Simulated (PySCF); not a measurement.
Two-component Hartree-Fock for Ac⁷⁹⁺ (actinium, charge +79)

Start: [Ne]. Calculated with PySCF 2.14 in an even-tempered Gaussian basis (16 s from 18 bohr⁻², ratio 2.6; 14 p from 23 bohr⁻², ratio 2.6; 6 d from 24 bohr⁻², ratio 2.8; 3 f from 490 bohr⁻², ratio 2.8): generalised Hartree-Fock with the X2C-1e Hamiltonian and a Gaussian nucleus; spin-orbit coupling (SO) screened by Boettger's factors.

```json
{"spinor shell": "1s1/2", "electrons": "2", "ε, screened SO (eV)": "-115406.5", "weight of nominal j (screened SO)": "1.000", "rms radius, screened SO (bohr)": "0.0160"}
{"spinor shell": "2s1/2", "electrons": "2", "ε, screened SO (eV)": "-27512.9", "weight of nominal j (screened SO)": "1.000", "rms radius, screened SO (bohr)": "0.0640"}
{"spinor shell": "2p1/2", "electrons": "2", "ε, screened SO (eV)": "-26867.8", "weight of nominal j (screened SO)": "1.000", "rms radius, screened SO (bohr)": "0.0536"}
{"spinor shell": "2p3/2", "electrons": "4", "ε, screened SO (eV)": "-23512.0", "weight of nominal j (screened SO)": "1.000", "rms radius, screened SO (bohr)": "0.0623"}
```

| quantity | screened SO |
| --- | --- |
| E (hartree) | -16805.18804 |
| M_J | 0 |
| ⟨J²⟩ | 0.000 |
| ⟨L²⟩ | 0.082 |
| ⟨S²⟩ | 0.082 |

Breit and QED terms are absent; they matter most for the inner s and p1/2 levels.

Densities and radii are taken from the X2C orbitals without a picture-change correction, which distorts them close to the nucleus.
